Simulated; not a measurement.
Harmonic frequencies (cm⁻¹) at PBE0-D4/def2-TZVP from the program: 107, 115, 154, 280, 287, 340, 390, 474, 476, 555, 613, 616, 674, 778, 816, 885, 887, 931, 2193, 2211, 2216, 2234, 2243, 3907.

Each molecule was computed in one conformer, which needn't be the lowest.

Task: Which molecule is it?
A. `BC([SiH3])Cl`
B. `O[SiH]1[SiH2][SiH2]1`
C. `CC1(S)OB1F`
D. `O1[SiH2][SiH2][SiH2]1`

Result: B.

Wall-clock times of runs on species here: PBE0-D4/def2-TZVP vibrational analysis (4 runs), 2.2 to 4.4 min each. They ran on 2 to 4 threads of various Arm Neoverse and Intel Xeon processors. Shared hosts; development build.
